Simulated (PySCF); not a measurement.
PySCF input file for Ga(H)2(Me)(OH2) (CH7GaO), SMILES O.[GaH2][CH3] (of its parts, which are bonded in the computed structure), neutral, multiplicity 1, PBE-D3(BJ)/def2-SVP. Geometry optimised at PBE-D3(BJ)/def2-SVP.

```python
import numpy as np
from pyscf import gto, scf, dft, df
from pyscf.hessian import thermo

mol = gto.M(
    atom='''
    Ga    0.45577422   -0.12379264    0.00000000
    H     1.19251383    0.27117026    1.36255987
    H     1.19251383    0.27117026   -1.36255987
    C    -0.92023385   -1.55312952   -0.00000000
    H    -1.56381625   -1.49954483   -0.90091208
    H    -1.56381625   -1.49954483    0.90091209
    H    -0.42742465   -2.54806910   -0.00000000
    O    -0.80617600    1.71389530    0.00000000
    H    -0.49408015    2.22500238   -0.77233479
    H    -0.49408015    2.22500238    0.77233478
    ''',
    basis='def2-SVP',
    charge=0,
    spin=0,
    max_memory=1600,
    verbose=3,
)
mf = dft.RKS(mol, xc='pbe').density_fit(auxbasis='def2-universal-jkfit')
mf.disp = 'd3bj'
mf.grids.level = 3
mf.conv_tol = 1e-11
mf.max_cycle = 100
mf.kernel()

# [left out here: the lines that compute and print the analytic Hessian (its translational invariance restored by hand, since the grid's response is missing), thermochemistry and intensities]
```

Log of the run:

```
converged SCF energy = -2041.61358456371

WARN: DFTD3 does not support analytical Hessian, using finite difference


WARN: Mole.unit (angstrom) is changed to Bohr

Mode                                 0                   1                   2
Irrep
Freq [cm^-1]                       71.2381             94.9088            121.5267
Reduced mass [au]                   1.0448              1.0609              3.3117
Force const [Dyne/A]                0.0031              0.0056              0.0288
Char temp [K]                     102.4957            136.5527            174.8499
Normal mode                   x     y     z       x     y     z       x     y     z
       0  Ga                -0.00  0.00  0.01   -0.00  0.00  0.01    0.05 -0.00  0.00
       1   H                 0.00  0.02  0.00   -0.02  0.01  0.01    0.05 -0.01 -0.00
       2   H                -0.00 -0.02  0.00    0.02 -0.01  0.01    0.05 -0.01  0.00
       3   C                -0.00 -0.00 -0.01    0.00 -0.00 -0.04   -0.09  0.13 -0.00
       4   H                -0.32  0.36  0.24    0.05 -0.03 -0.07   -0.09  0.23  0.00
       5   H                 0.32 -0.36  0.24   -0.05  0.03 -0.07   -0.09  0.23 -0.00
       6   H                 0.00 -0.00 -0.60    0.00 -0.00  0.02   -0.25  0.05 -0.00
       7   O                 0.00 -0.00 -0.04    0.00  0.00  0.05   -0.09 -0.10  0.00
       8   H                -0.03 -0.05 -0.08   -0.52 -0.28 -0.34   -0.18 -0.05 -0.00
       9   H                 0.03  0.05 -0.08    0.52  0.28 -0.34   -0.18 -0.05  0.00
Mode                                 3                   4                   5
Irrep
Freq [cm^-1]                      264.0222            302.1959            408.3970
Reduced mass [au]                   9.7845              1.0351              1.0221
Force const [Dyne/A]                0.4019              0.0557              0.1004
Char temp [K]                     379.8691            434.7927            587.5924
Normal mode                   x     y     z       x     y     z       x     y     z
       0  Ga                 0.03 -0.04  0.00   -0.00 -0.00 -0.02    0.00 -0.00 -0.01
       1   H                -0.01  0.02 -0.00   -0.46  0.24  0.19   -0.23 -0.48  0.26
       2   H                -0.01  0.02  0.00    0.46 -0.24  0.19    0.23  0.48  0.26
       3   C                -0.00 -0.01 -0.00    0.00 -0.00  0.02   -0.00  0.00  0.01
       4   H                 0.00  0.01 -0.00   -0.06 -0.02  0.07   -0.21 -0.16  0.15
       5   H                 0.00  0.01  0.00    0.06  0.02  0.07    0.21  0.16  0.15
       6   H                -0.03 -0.02 -0.00    0.00 -0.00  0.01   -0.00  0.00  0.11
       7   O                -0.12  0.18  0.00    0.00  0.00  0.01   -0.00 -0.00  0.00
       8   H                -0.06  0.15  0.01   -0.25  0.31  0.11    0.09 -0.15 -0.06
       9   H                -0.06  0.15 -0.01    0.25 -0.31  0.11   -0.09  0.15 -0.06
Mode                                 6                   7                   8
Irrep
Freq [cm^-1]                      428.4035            548.4137            612.7941
Reduced mass [au]                   1.0999              3.4816              1.1766
Force const [Dyne/A]                0.1189              0.6170              0.2603
Char temp [K]                     616.3773            789.0452            881.6743
Normal mode                   x     y     z       x     y     z       x     y     z
       0  Ga                -0.00 -0.00 -0.00    0.03  0.03  0.00    0.01  0.02  0.00
       1   H                -0.05  0.20 -0.02   -0.06  0.09  0.03    0.24 -0.36 -0.02
       2   H                -0.05  0.20  0.02   -0.06  0.09 -0.03    0.24 -0.36  0.02
       3   C                 0.02  0.02  0.00   -0.14 -0.18 -0.00   -0.08  0.02 -0.00
       4   H                 0.03  0.12  0.00   -0.15 -0.09  0.01   -0.08 -0.30 -0.02
       5   H                 0.03  0.12 -0.00   -0.15 -0.09 -0.01   -0.08 -0.30  0.02
       6   H                -0.12 -0.05 -0.00   -0.29 -0.25  0.00    0.35  0.22  0.00
       7   O                -0.07  0.00 -0.00    0.00  0.00 -0.00   -0.05  0.00 -0.00
       8   H                 0.53 -0.32  0.02    0.02 -0.01 -0.00    0.18 -0.11  0.01
       9   H                 0.53 -0.32 -0.02    0.02 -0.01  0.00    0.18 -0.11 -0.01
Mode                                 9                  10                  11
Irrep
Freq [cm^-1]                      623.6662            725.4732            737.3435
Reduced mass [au]                   1.0934              1.0634              1.1324
Force const [Dyne/A]                0.2506              0.3298              0.3627
Char temp [K]                     897.3168           1043.7945           1060.8731
Normal mode                   x     y     z       x     y     z       x     y     z
       0  Ga                 0.00  0.00 -0.01   -0.02  0.00 -0.00    0.01 -0.02  0.00
       1   H                -0.25  0.35  0.02    0.57  0.06 -0.31    0.05  0.52 -0.16
       2   H                 0.25 -0.35  0.02    0.57  0.06  0.31    0.05  0.52  0.16
       3   C                -0.00  0.00  0.00    0.03 -0.05  0.00   -0.08  0.04 -0.00
       4   H                -0.01 -0.01  0.00    0.02  0.14  0.02   -0.05 -0.24 -0.03
       5   H                 0.01  0.01  0.00    0.02  0.14 -0.02   -0.05 -0.24  0.03
       6   H                 0.00  0.00 -0.01   -0.19 -0.15 -0.00    0.32  0.23  0.00
       7   O                -0.00 -0.00  0.07   -0.00  0.01  0.00    0.02 -0.01 -0.00
       8   H                 0.32 -0.41 -0.08   -0.03  0.02 -0.00   -0.05  0.02 -0.00
       9   H                -0.32  0.41 -0.08   -0.03  0.02  0.00   -0.05  0.02  0.00
Mode                                12                  13                  14
Irrep
Freq [cm^-1]                      746.9608           1166.5525           1381.9586
Reduced mass [au]                   1.2454              1.2266              1.0507
Force const [Dyne/A]                0.4094              0.9835              1.1823
Char temp [K]                    1074.7102           1678.4093           1988.3307
Normal mode                   x     y     z       x     y     z       x     y     z
       0  Ga                 0.00  0.00 -0.02    0.00  0.00  0.00   -0.00 -0.00 -0.00
       1   H                -0.12 -0.18  0.13   -0.00 -0.01  0.03   -0.01 -0.00  0.01
       2   H                 0.12  0.18  0.13   -0.00 -0.01 -0.03    0.01  0.00  0.01
       3   C                -0.00  0.00  0.12   -0.09 -0.09 -0.00    0.00 -0.00 -0.06
       4   H                 0.40  0.35 -0.15    0.23  0.42 -0.17   -0.10  0.46  0.06
       5   H                -0.40 -0.35 -0.15    0.23  0.42  0.17    0.10 -0.46  0.06
       6   H                 0.00  0.00 -0.20    0.48  0.21  0.00    0.00  0.00  0.71
       7   O                 0.00 -0.00  0.00    0.00 -0.00 -0.00    0.00  0.00  0.00
       8   H                 0.02 -0.05 -0.02   -0.00  0.00  0.00    0.00 -0.01 -0.00
       9   H                -0.02  0.05 -0.02   -0.00  0.00 -0.00   -0.00  0.01 -0.00
Mode                                15                  16                  17
Irrep
Freq [cm^-1]                     1383.4380           1575.4169           1827.0268
Reduced mass [au]                   1.0542              1.0802              1.0260
Force const [Dyne/A]                1.1887              1.5796              2.0179
Char temp [K]                    1990.4593           2266.6742           2628.6848
Normal mode                   x     y     z       x     y     z       x     y     z
       0  Ga                -0.00  0.00  0.00    0.00 -0.00 -0.00   -0.00 -0.00 -0.02
       1   H                 0.01 -0.01 -0.00    0.01 -0.00  0.00    0.34  0.18  0.58
       2   H                 0.01 -0.01  0.00    0.01 -0.00 -0.00   -0.34 -0.18  0.58
       3   C                -0.05  0.04 -0.00   -0.00  0.00  0.00    0.00  0.00 -0.00
       4   H                 0.47 -0.22 -0.38    0.00 -0.00 -0.00   -0.01 -0.01 -0.00
       5   H                 0.47 -0.22  0.38    0.00 -0.00  0.00    0.01  0.01 -0.00
       6   H                -0.32 -0.11  0.00    0.00  0.00  0.00   -0.00 -0.00 -0.01
       7   O                -0.00  0.00 -0.00    0.03  0.06 -0.00   -0.00 -0.00 -0.00
       8   H                -0.00  0.00  0.00   -0.24 -0.48 -0.42    0.00 -0.01 -0.00
       9   H                -0.00  0.00 -0.00   -0.24 -0.48  0.42   -0.00  0.01 -0.00
Mode                                18                  19                  20
Irrep
Freq [cm^-1]                     1835.8842           2970.7233           3065.4078
Reduced mass [au]                   1.0146              1.0343              1.1001
Force const [Dyne/A]                2.0148              5.3780              6.0908
Char temp [K]                    2641.4286           4274.2094           4410.4393
Normal mode                   x     y     z       x     y     z       x     y     z
       0  Ga                -0.01 -0.00  0.00    0.00  0.00 -0.00   -0.00  0.00  0.00
       1   H                 0.31  0.16  0.61   -0.00 -0.00 -0.00    0.00  0.00  0.00
       2   H                 0.31  0.16 -0.61   -0.00 -0.00  0.00    0.00  0.00 -0.00
       3   C                 0.00  0.00  0.00   -0.03 -0.04  0.00   -0.07  0.06  0.00
       4   H                -0.01 -0.01  0.01    0.30 -0.04  0.44    0.24 -0.01  0.35
       5   H                -0.01 -0.01 -0.01    0.30 -0.04 -0.44    0.24 -0.01 -0.35
       6   H                -0.01 -0.00  0.00   -0.29  0.54 -0.00    0.32 -0.66  0.00
       7   O                -0.00  0.00  0.00    0.00  0.00 -0.00    0.00 -0.00 -0.00
       8   H                -0.00  0.01  0.00   -0.00 -0.00  0.00    0.00 -0.00  0.00
       9   H                -0.00  0.01 -0.00   -0.00 -0.00 -0.00    0.00 -0.00 -0.00
Mode                                21                  22                  23
Irrep
Freq [cm^-1]                     3080.5687           3674.1342           3769.3283
Reduced mass [au]                   1.1035              1.0458              1.0814
Force const [Dyne/A]                6.1700              8.3177              9.0528
Char temp [K]                    4432.2525           5286.2611           5423.2242
Normal mode                   x     y     z       x     y     z       x     y     z
       0  Ga                 0.00 -0.00  0.00   -0.00  0.00  0.00   -0.00 -0.00 -0.00
       1   H                -0.00 -0.00 -0.00    0.00 -0.00  0.00    0.00  0.00  0.00
       2   H                 0.00  0.00 -0.00    0.00 -0.00 -0.00   -0.00 -0.00  0.00
       3   C                 0.00 -0.00  0.09    0.00 -0.00 -0.00   -0.00 -0.00  0.00
       4   H                -0.39  0.04 -0.54   -0.00  0.00 -0.00   -0.00  0.00 -0.00
       5   H                 0.39 -0.04 -0.54   -0.00  0.00  0.00    0.00 -0.00 -0.00
       6   H                -0.00  0.00  0.02   -0.00 -0.00 -0.00   -0.00  0.00 -0.00
       7   O                -0.00 -0.00 -0.00    0.03  0.04  0.00   -0.00 -0.00  0.07
       8   H                 0.00  0.00  0.00   -0.20 -0.34  0.57    0.21  0.36 -0.54
       9   H                -0.00 -0.00  0.00   -0.20 -0.34 -0.57   -0.21 -0.36 -0.54
temperature 298.1500 [K]
pressure 101325.00 [Pa]
Rotational constants [GHz] 10.22558 4.80379 3.57249
Symmetry number 1
Zero-point energy (ZPE) 0.07157 [Eh]   187908.112 [J/mol]
                           tot       elec      trans        rot        vib
Entropy [J/mol/K]       346.214      0.000    166.763    104.679     74.771
Cv [J/mol/K]            100.626      0.000     12.472     12.472     75.683
Cp [J/mol/K]            108.941      0.000     20.786     12.472     75.683
Internal energy [J/mol]                      3718.434   3718.434 199794.057
Internal energy [Eh]   -2041.53465  -2041.61358
Enthalpy [J/mol]                             6197.391   3718.434 199794.057
Enthalpy [Eh]          -2041.53371
Gibbs free energy [J/mol]                  -43523.142 -27491.741 177500.941
Gibbs free energy [Eh] -2041.57303
mode   freq/cm-1   IR/(km/mol)
   1       71.24         1.090
   2       94.91        55.563
   3      121.53         4.978
   4      264.02        31.416
   5      302.20        17.058
   6      408.40        14.367
   7      428.40       310.527
   8      548.41        20.712
   9      612.79        29.294
  10      623.67         7.949
  11      725.47       156.922
  12      737.34       129.029
  13      746.96        71.883
  14     1166.55         4.967
  15     1381.96         0.350
  16     1383.44         1.854
  17     1575.42        58.533
  18     1827.03       334.020
  19     1835.88       158.371
  20     2970.72         8.115
  21     3065.41        10.112
  22     3080.57        10.169
  23     3674.13        55.618
  24     3769.33        95.478
max |gradient| / (hartree/bohr): 7.280164505158167e-05
APT charges: [ 1.0968 -0.373  -0.373  -0.3239 -0.0118 -0.0118 -0.0012 -0.5642  0.2811
  0.2811]
```

The run converged.

Cost: very roughly 60 core-seconds.
